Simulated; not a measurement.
Gas-phase electronic energies from the program, PBE0-D4/def2-TZVP geometries. CCSD(T)/CBS adds triple-zeta CCSD(T) − MP2 to the extrapolated MP2 energy (def2 sets, frozen cores). This one scheme is used for every species. DFT in def2-TZVPP. B3LYP here is the variant with VWN-RPA as its local correlation; programs differ in this. HSE06 is defined as in plane-wave codes. For Br outer-core shells are correlated without core-valence functions, which leaves a few kJ/mol of doubt a bond. Scalar relativity is left out up to krypton. One conformer a species, not always the lowest.

Reaction (redistribution): `CB(S)Br` + `[OH][AlH][Cl]` → `CB(Cl)Br` + `[OH][AlH][SH]`

| level | ΔE (kJ/mol) | difference from CCSD(T)/CBS |
| --- | --- | --- |
| B3LYP-D4 | 48.1 | -0.1 |
| r2SCANh-D4 | 47.7 | -0.5 |
| HSE06-D4 | 46.3 | -1.9 |
| BHLYP-D4 | 49.9 | 1.7 |
| ωB97M-V | 46.9 | -1.3 |
| B2PLYP | 47.9 | -0.3 |
| r2SCAN | 47.2 | -1.0 |
| HF/def2-SVP | 48.8 | 0.6 |
| CCSD(T)/def2-TZVPP | 47.4 | -0.8 |
| HF/def2-QZVPP | 49.7 | 1.5 |
| CCSD(T)/CBS | 48.2 | 0 |

Largest T1 diagnostic among the species: 0.012.

Leaving LDA and LC-ωPBE aside and taking each functional with its dispersion term where it has one, the values, not all of them listed here, spread over 5.2 kJ/mol, from PBE-D4 to BHLYP-D4. From BLYP to BHLYP (50 % exact exchange), in def2-TZVPP and without D4, ΔE moves by +3.6 kJ/mol.

CCSD(T)/CBS has its own doubt, a few kJ/mol and more with outer-core shells, so smaller differences from it don't rank the levels.

Wall times of runs on species here (5 to 8 atoms): HSE06-D4/def2-TZVPP single point (2 runs), 0.9 to 2 s each on 2 threads; PBE0-D4/def2-TZVP vibrational analysis (4 runs), 18 s to 3.1 min each on 2 threads, plus one NVIDIA H100 GPU for one of the runs. The processor was AMD EPYC 7R13 (where recorded). Some hosts and some GPUs were shared, and the program was a development build.
